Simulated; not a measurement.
Xe2+, configuration [Kr] 4d10 5s2 5p4.

Calculated with a radial shooting solver on a logarithmic mesh with Libxc functionals: scalar-relativistic Kohn-Sham, PBEsol, spin-unpolarised, spherical densities, point nucleus.

Energy parts (hartree):
| part | energy |
|---|---|
| total | -7442.99363 |
| kinetic | 7826.85911 |
| electron-nucleus | -17978.26444 |
| Hartree | 2891.23762 |
| exchange-correlation | -182.82593 |

Orbitals (lengths in bohr, moments of r in powers of bohr; <r^-3> diverges for s and p1/2):
| orbital | occ. | eigenvalue (hartree) | <r> | <r^-3> | <r^4> |
|---|---|---|---|---|---|
| 1s | 2 | -1263.383 | 0.02666 | - | 2.437e-06 |
| 2s | 2 | -197.3008 | 0.1146 | - | 0.0004126 |
| 2p | 6 | -177.1432 | 0.1003 | 6166 | 0.0002988 |
| 3s | 2 | -40.97626 | 0.3066 | - | 0.01752 |
| 3p | 6 | -34.46701 | 0.3045 | 1190 | 0.01836 |
| 3d | 10 | -24.80887 | 0.2810 | 163.9 | 0.01585 |
| 4s | 2 | -8.03155 | 0.7166 | - | 0.4937 |
| 4p | 6 | -5.96883 | 0.7647 | 238.7 | 0.6719 |
| 4d | 10 | -2.96160 | 0.8749 | 25.41 | 1.344 |
| 5s | 2 | -1.44679 | 1.784 | - | 18.84 |
| 5p | 4 | -0.98010 | 2.087 | 30.08 | 36.68 |
| 5d | 0 | -0.42742 | 3.099 | 1.785 | 196.0 |
| 6s | 0 | -0.41642 | 4.192 | - | 544.6 |

The highest occupied level is 5p at -26.670 eV. For comparison, the ionisation energy in NIST's Atomic Spectra Database is 31.05 eV (semi-empirical). In exact Kohn-Sham theory the highest level is minus the ionisation energy, but local and semilocal functionals leave it too shallow, through self-interaction and a potential that decays too fast; potentials with the right tail come closer. Summed over all electrons, <r^2> = 42.80 bohr^2, which gives a Langevin (diamagnetic) susceptibility term of -33.9 x 10^-6 cm^3/mol.

Beside tabulated values, note that spin-unpolarised runs miss the spin-polarisation part of the exchange energy of open shells.

Cost: the run behind this needed 0.14 s on one thread (processor not recorded).
